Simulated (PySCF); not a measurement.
PySCF input for B(H)3(CO) cation (CH₃BO), SMILES B.[C-]#[O+] (of its parts, which are bonded in the computed structure), charge +1, multiplicity 2, CAM-B3LYP/def2-TZVPD. The structure is a stationary point at ωB97X-D3(BJ)/def2-TZVP. The geometry has at least one imaginary mode, so it is a saddle point at that level. The spin state was assumed, not searched. The isomer is the one that the SMILES or the coordinates give; other isomers of the formula were not compared.

```python
import numpy as np
from pyscf import gto, scf, dft, lo
from pyscf.data import radii
from pyscf.prop.polarizability import uks as pol

mol = gto.M(
    atom='''
    B    -1.32673653   -0.11019868   -0.00000000
    H    -1.76691533   -0.26132232   -1.11941838
    H    -2.10710951    0.90014254   -0.00000000
    H    -1.76691533   -0.26132232    1.11941838
    O     1.35262031    0.02253504   -0.00000000
    C     0.24227673   -0.00113080    0.00000000
    ''',
    basis='def2-TZVPD',
    charge=1,
    spin=1,
    max_memory=1600,
    verbose=4,
)
mf = dft.UKS(mol, xc='cam-b3lyp').density_fit(auxbasis='def2-universal-jkfit')
mf.grids.level = 3
mf.conv_tol = 1e-10
mf.max_cycle = 100
mf.kernel()
fine, coarse = mf.grids, dft.Grids(mol).set(level=1).build(with_non0tab=True)
for _ in range(3):  # follow internal instabilities
    mf.grids = coarse
    mo, _, stable, _ = mf.stability(return_status=True, nroots=4)
    mf.grids = fine
    if stable:
        break
    mf.kernel(mf.make_rdm1(mo, mf.mo_occ))
mf.analyze()

# [left out here: the lines that compute and print the populations, bond orders and multipoles]
```

Output:

```
PySCF version 2.14.0

[INPUT] verbose = 4
[INPUT] num. atoms = 6
[INPUT] num. electrons = 21
[INPUT] charge = 1
[INPUT] spin (= nelec alpha-beta = 2S) = 1
[INPUT] symmetry False subgroup None
[INPUT] Mole.unit = angstrom
[INPUT] Symbol           X                Y                Z      unit          X                Y                Z       unit  Magmom
[INPUT]  1 B     -1.326736530000  -0.110198680000   0.000000000000 AA   -2.507168681156  -0.208245324489   0.000000000000 Bohr   0.0
[INPUT]  2 H     -1.766915330000  -0.261322320000  -1.119418380000 AA   -3.338986058995  -0.493827615036  -2.115394157004 Bohr   0.0
[INPUT]  3 H     -2.107109510000   0.900142540000   0.000000000000 AA   -3.981859888366   1.701022873670   0.000000000000 Bohr   0.0
[INPUT]  4 H     -1.766915330000  -0.261322320000   1.119418380000 AA   -3.338986058995  -0.493827615036   2.115394157004 Bohr   0.0
[INPUT]  5 O      1.352620310000   0.022535040000   0.000000000000 AA    2.556081936424   0.042585053806   0.000000000000 Bohr   0.0
[INPUT]  6 C      0.242276730000  -0.001130800000   0.000000000000 AA    0.457836666055  -0.002136902302   0.000000000000 Bohr   0.0

nuclear repulsion = 55.9076604066202
number of shells = 55
number of NR pGTOs = 192
number of NR cGTOs = 141
basis = def2-TZVPD
ecp = {}


[settings echo left out]
init E= -140.183401789086
  alpha nocc = 11  HOMO = -0.279510901324418  LUMO = -0.0631156544216234
  beta  nocc = 10  HOMO = -0.417693598445016  LUMO = -0.279510901324425

WARN: HOMO -0.279510901324418 >= LUMO -0.279510901324425

cycle= 1 E= -139.43503919878  delta_E= 0.748  |g|= 0.488  |ddm|=  1.3
  alpha nocc = 11  HOMO = -0.677264921083214  LUMO = -0.296962103263341
  beta  nocc = 10  HOMO = -0.734375231085526  LUMO = -0.462871999651167
  HOMO = -0.677264921083  LUMO = -0.462871999651  gap/eV = 5.83393
cycle= 2 E= -139.198261843094  delta_E= 0.237  |g|= 0.998  |ddm|= 0.652
  alpha nocc = 11  HOMO = -0.648860090552386  LUMO = -0.283716109780078
[...]
spin_pop of  2 H 3py       0.00010
spin_pop of  2 H 3pz       0.00026
spin_pop of  3 H 1s        0.07757
spin_pop of  3 H 2s        0.00062
spin_pop of  3 H 3s        0.00014
spin_pop of  3 H 2px       0.00017
spin_pop of  3 H 2py      -0.00013
spin_pop of  3 H 2pz       0.00021
spin_pop of  3 H 3px       0.00010
spin_pop of  3 H 3py       0.00046
spin_pop of  3 H 3pz       0.00009
spin_pop of  4 O 1s       -0.00000
spin_pop of  4 O 2s        0.00097
spin_pop of  4 O 3s       -0.00002
spin_pop of  4 O 4s        0.00001
spin_pop of  4 O 5s        0.00001
spin_pop of  4 O 6s        0.00000
spin_pop of  4 O 2px       0.00075
spin_pop of  4 O 2py       0.05287
spin_pop of  4 O 2pz      -0.00089
spin_pop of  4 O 3px       0.00004
spin_pop of  4 O 3py       0.00039
spin_pop of  4 O 3pz       0.00002
spin_pop of  4 O 4px       0.00002
spin_pop of  4 O 4py       0.00002
spin_pop of  4 O 4pz       0.00002
spin_pop of  4 O 5px       0.00001
spin_pop of  4 O 5py       0.00003
spin_pop of  4 O 5pz       0.00001
spin_pop of  4 O 3dxy      0.00005
spin_pop of  4 O 3dyz     -0.00000
spin_pop of  4 O 3dz^2    -0.00001
spin_pop of  4 O 3dxz     -0.00000
spin_pop of  4 O 3dx2-y2    0.00002
spin_pop of  4 O 4dxy      0.00001
spin_pop of  4 O 4dyz      0.00000
spin_pop of  4 O 4dz^2    -0.00000
spin_pop of  4 O 4dxz      0.00000
spin_pop of  4 O 4dx2-y2    0.00001
spin_pop of  4 O 5dxy      0.00000
spin_pop of  4 O 5dyz     -0.00000
spin_pop of  4 O 5dz^2    -0.00000
spin_pop of  4 O 5dxz      0.00001
spin_pop of  4 O 5dx2-y2    0.00000
spin_pop of  4 O 4f-3     -0.00000
spin_pop of  4 O 4f-2     -0.00000
spin_pop of  4 O 4f-1      0.00000
spin_pop of  4 O 4f+0      0.00000
spin_pop of  4 O 4f+1      0.00000
spin_pop of  4 O 4f+2     -0.00001
spin_pop of  4 O 4f+3     -0.00001
spin_pop of  5 C 1s        0.00000
spin_pop of  5 C 2s       -0.00065
spin_pop of  5 C 3s        0.00006
spin_pop of  5 C 4s       -0.00001
spin_pop of  5 C 5s        0.00003
spin_pop of  5 C 6s        0.00006
spin_pop of  5 C 2px       0.00022
spin_pop of  5 C 2py      -0.00400
spin_pop of  5 C 2pz      -0.00479
spin_pop of  5 C 3px      -0.00001
spin_pop of  5 C 3py       0.00058
spin_pop of  5 C 3pz       0.00013
spin_pop of  5 C 4px      -0.00001
spin_pop of  5 C 4py       0.00012
spin_pop of  5 C 4pz       0.00001
spin_pop of  5 C 3dxy      0.00026
spin_pop of  5 C 3dyz      0.00001
spin_pop of  5 C 3dz^2     0.00006
spin_pop of  5 C 3dxz     -0.00005
spin_pop of  5 C 3dx2-y2    0.00002
spin_pop of  5 C 4dxy      0.00013
spin_pop of  5 C 4dyz     -0.00000
spin_pop of  5 C 4dz^2     0.00004
spin_pop of  5 C 4dxz      0.00005
spin_pop of  5 C 4dx2-y2    0.00002
spin_pop of  5 C 5dxy      0.00015
spin_pop of  5 C 5dyz     -0.00000
spin_pop of  5 C 5dz^2     0.00001
spin_pop of  5 C 5dxz      0.00006
spin_pop of  5 C 5dx2-y2    0.00001
spin_pop of  5 C 4f-3      0.00002
spin_pop of  5 C 4f-2      0.00000
spin_pop of  5 C 4f-1      0.00000
spin_pop of  5 C 4f+0      0.00000
spin_pop of  5 C 4f+1      0.00005
spin_pop of  5 C 4f+2     -0.00000
spin_pop of  5 C 4f+3     -0.00003
 ** Mulliken Spin Density (per atom)  **
spin density of  0 B =      0.52042
spin density of  1 H =      0.07923
spin density of  2 H =      0.27423
spin density of  3 H =      0.07923
spin density of  4 O =      0.05434
spin density of  5 C =     -0.00745
 ** Mulliken pop alpha/beta on meta-lowdin orthogonal AOs **
 ** Mulliken pop       alpha | beta **
pop of  0 B 1s        0.99984 | 0.99984
pop of  0 B 2s        0.43651 | 0.41110
pop of  0 B 3s        0.00302 | 0.00265
pop of  0 B 4s        0.00070 | 0.00064
pop of  0 B 5s        0.00070 | 0.00069
pop of  0 B 6s        0.00010 | 0.00008
pop of  0 B 2px       0.37645 | 0.38078
pop of  0 B 2py       0.53045 | 0.02521
pop of  0 B 2pz       0.53744 | 0.54847
pop of  0 B 3px       0.00427 | 0.00380
pop of  0 B 3py       0.00315 | 0.00089
pop of  0 B 3pz       0.00519 | 0.00459
pop of  0 B 4px       0.00185 | 0.00187
pop of  0 B 4py       0.00019 | 0.00012
pop of  0 B 4pz       0.00024 | 0.00024
pop of  0 B 3dxy      0.00081 | 0.00108
pop of  0 B 3dyz      0.00008 | 0.00010
pop of  0 B 3dz^2     0.00143 | 0.00057
pop of  0 B 3dxz      0.00050 | 0.00052
pop of  0 B 3dx2-y2    0.00113 | 0.00092
pop of  0 B 4dxy      0.00031 | 0.00019
pop of  0 B 4dyz      0.00005 | 0.00006
pop of  0 B 4dz^2     0.00019 | 0.00010
pop of  0 B 4dxz      0.00034 | 0.00030
pop of  0 B 4dx2-y2    0.00009 | 0.00007
pop of  0 B 5dxy      0.00045 | 0.00041
pop of  0 B 5dyz      0.00002 | 0.00001
pop of  0 B 5dz^2     0.00025 | 0.00024
pop of  0 B 5dxz      0.00042 | 0.00039
pop of  0 B 5dx2-y2    0.00059 | 0.00060
pop of  0 B 4f-3      0.00016 | 0.00020
pop of  0 B 4f-2      0.00000 | 0.00001
pop of  0 B 4f-1      0.00030 | 0.00010
pop of  0 B 4f+0      0.00008 | 0.00012
pop of  0 B 4f+1      0.00035 | 0.00023
pop of  0 B 4f+2      0.00017 | 0.00031
pop of  0 B 4f+3      0.00036 | 0.00024
pop of  1 H 1s        0.43503 | 0.35746
pop of  1 H 2s        0.00375 | 0.00313
pop of  1 H 3s        0.00117 | 0.00104
pop of  1 H 2px       0.00058 | 0.00041
pop of  1 H 2py       0.00003 | 0.00016
pop of  1 H 2pz       0.00105 | 0.00084
pop of  1 H 3px       0.00077 | 0.00067
pop of  1 H 3py       0.00057 | 0.00010
pop of  1 H 3pz       0.00032 | 0.00023
pop of  2 H 1s        0.47734 | 0.20596
pop of  2 H 2s        0.00411 | 0.00278
pop of  2 H 3s        0.00102 | 0.00076
pop of  2 H 2px       0.00107 | 0.00034
pop of  2 H 2py       0.00040 | 0.00036
pop of  2 H 2pz       0.00005 | 0.00001
pop of  2 H 3px       0.00043 | 0.00035
pop of  2 H 3py       0.00016 | 0.00006
pop of  2 H 3pz       0.00098 | 0.00072
pop of  3 H 1s        0.43503 | 0.35746
pop of  3 H 2s        0.00375 | 0.00313
pop of  3 H 3s        0.00117 | 0.00104
pop of  3 H 2px       0.00058 | 0.00041
pop of  3 H 2py       0.00003 | 0.00016
pop of  3 H 2pz       0.00105 | 0.00084
pop of  3 H 3px       0.00077 | 0.00067
pop of  3 H 3py       0.00057 | 0.00010
pop of  3 H 3pz       0.00032 | 0.00023
pop of  4 O 1s        0.99997 | 0.99997
pop of  4 O 2s        0.81174 | 0.81077
pop of  4 O 3s        0.00375 | 0.00377
pop of  4 O 4s        0.00021 | 0.00020
pop of  4 O 5s        0.00031 | 0.00030
pop of  4 O 6s        0.00014 | 0.00014
pop of  4 O 2px       0.78050 | 0.77975
pop of  4 O 2py       0.69867 | 0.64581
pop of  4 O 2pz       0.68843 | 0.68932
pop of  4 O 3px       0.00191 | 0.00187
pop of  4 O 3py       0.00367 | 0.00327
pop of  4 O 3pz       0.00355 | 0.00354
pop of  4 O 4px       0.00046 | 0.00044
pop of  4 O 4py       0.00007 | 0.00005
pop of  4 O 4pz       0.00015 | 0.00012
pop of  4 O 5px       0.00011 | 0.00011
pop of  4 O 5py       0.00003 | 0.00001
pop of  4 O 5pz       0.00008 | 0.00007
pop of  4 O 3dxy      0.00245 | 0.00239
pop of  4 O 3dyz      0.00000 | 0.00000
pop of  4 O 3dz^2     0.00193 | 0.00194
pop of  4 O 3dxz      0.00244 | 0.00244
pop of  4 O 3dx2-y2    0.00584 | 0.00582
pop of  4 O 4dxy      0.00002 | 0.00001
pop of  4 O 4dyz      0.00000 | 0.00000
pop of  4 O 4dz^2     0.00029 | 0.00029
pop of  4 O 4dxz      0.00003 | 0.00003
pop of  4 O 4dx2-y2    0.00088 | 0.00087
pop of  4 O 5dxy      0.00018 | 0.00018
pop of  4 O 5dyz      0.00000 | 0.00000
pop of  4 O 5dz^2     0.00004 | 0.00004
pop of  4 O 5dxz      0.00022 | 0.00021
pop of  4 O 5dx2-y2    0.00012 | 0.00012
pop of  4 O 4f-3      0.00014 | 0.00015
pop of  4 O 4f-2      0.00000 | 0.00000
pop of  4 O 4f-1      0.00001 | 0.00001
pop of  4 O 4f+0      0.00006 | 0.00006
pop of  4 O 4f+1      0.00023 | 0.00023
pop of  4 O 4f+2      0.00010 | 0.00010
pop of  4 O 4f+3      0.00037 | 0.00038
pop of  5 C 1s        0.99994 | 0.99994
pop of  5 C 2s        0.51676 | 0.51741
pop of  5 C 3s        0.00554 | 0.00547
pop of  5 C 4s        0.00103 | 0.00105
pop of  5 C 5s        0.00041 | 0.00038
pop of  5 C 6s        0.00027 | 0.00021
pop of  5 C 2px       0.50920 | 0.50898
pop of  5 C 2py       0.33079 | 0.33479
pop of  5 C 2pz       0.32015 | 0.32494
pop of  5 C 3px       0.00504 | 0.00505
pop of  5 C 3py       0.00401 | 0.00343
pop of  5 C 3pz       0.00447 | 0.00434
pop of  5 C 4px       0.00161 | 0.00162
pop of  5 C 4py       0.00016 | 0.00004
pop of  5 C 4pz       0.00020 | 0.00019
pop of  5 C 3dxy      0.00098 | 0.00071
pop of  5 C 3dyz      0.00001 | 0.00000
pop of  5 C 3dz^2     0.00050 | 0.00044
pop of  5 C 3dxz      0.00073 | 0.00077
pop of  5 C 3dx2-y2    0.00138 | 0.00135
pop of  5 C 4dxy      0.00124 | 0.00111
pop of  5 C 4dyz      0.00000 | 0.00000
pop of  5 C 4dz^2     0.00008 | 0.00004
pop of  5 C 4dxz      0.00148 | 0.00142
pop of  5 C 4dx2-y2    0.00021 | 0.00019
pop of  5 C 5dxy      0.00051 | 0.00036
pop of  5 C 5dyz      0.00000 | 0.00000
pop of  5 C 5dz^2     0.00009 | 0.00007
pop of  5 C 5dxz      0.00068 | 0.00062
pop of  5 C 5dx2-y2    0.00028 | 0.00028
pop of  5 C 4f-3      0.00052 | 0.00051
pop of  5 C 4f-2      0.00000 | 0.00000
pop of  5 C 4f-1      0.00004 | 0.00004
pop of  5 C 4f+0      0.00020 | 0.00019
pop of  5 C 4f+1      0.00071 | 0.00067
pop of  5 C 4f+2      0.00032 | 0.00032
pop of  5 C 4f+3      0.00108 | 0.00111
In total            11.00000 | 10.00000
 [note: PySCF takes these on meta-Lowdin orbitals]
 ** Mulliken atomic charges   ( Nelec_alpha | Nelec_beta ) **
charge of  0B =     -0.29588  (     2.90815      2.38773 )
charge of  1H =      0.19268  (     0.44328      0.36404 )
charge of  2H =      0.30307  (     0.48558      0.21135 )
charge of  3H =      0.19268  (     0.44328      0.36404 )
charge of  4O =      0.03611  (     4.00912      3.95478 )
charge of  5C =      0.57135  (     2.71060      2.71805 )

WARN: System has nonzero charge 1; the dipole moment is origin-dependent.
Location of origin: [0. 0. 0.]

Dipole moment(X, Y, Z, Debye): -3.53589,  0.41919,  0.00000
Mulliken charges [-0.2107  0.2016  0.3106  0.2016  0.0453  0.4515] spin [0.4629 0.0787 0.3202 0.0787 0.0527 0.0068]
lowdin charges [-0.0035  0.1372  0.2184  0.1372  0.3975  0.1133] spin [0.4809 0.0857 0.2236 0.0857 0.0427 0.0815]
meta_lowdin charges [-0.2959  0.1927  0.3031  0.1927  0.0361  0.5713] spin [ 0.5204  0.0792  0.2742  0.0792  0.0543 -0.0075]
bond order B1-H2: Mayer 0.831, Wiberg (Lowdin) 0.730
bond order B1-H3: Mayer 0.650, Wiberg (Lowdin) 0.638
bond order H2-H3: Mayer 0.053, Wiberg (Lowdin) 0.164
bond order B1-H4: Mayer 0.831, Wiberg (Lowdin) 0.730
bond order H3-H4: Mayer 0.053, Wiberg (Lowdin) 0.164
bond order B1-O5: Mayer 0.043, Wiberg (Lowdin) 0.371
bond order B1-C6: Mayer 0.977, Wiberg (Lowdin) 1.187
bond order H2-C6: Mayer 0.034, Wiberg (Lowdin) 0.195
bond order H3-C6: Mayer 0.033, Wiberg (Lowdin) 0.154
bond order H4-C6: Mayer 0.034, Wiberg (Lowdin) 0.195
bond order O5-C6: Mayer 2.540, Wiberg (Lowdin) 3.327
dipole / D [-3.5359  0.4192  0.    ] traceless quadrupole (Buckingham) / D A [[ 7.556  -2.0504 -0.    ]
 [-2.0504 -3.9131 -0.    ]
 [-0.     -0.     -3.6429]]
ESP charges [0.0589 0.1173 0.1973 0.1173 0.0397 0.4696]
Isotropic polarizability 27.8428310555
Polarizability anisotropy 14.5106365783
```

The run converged.
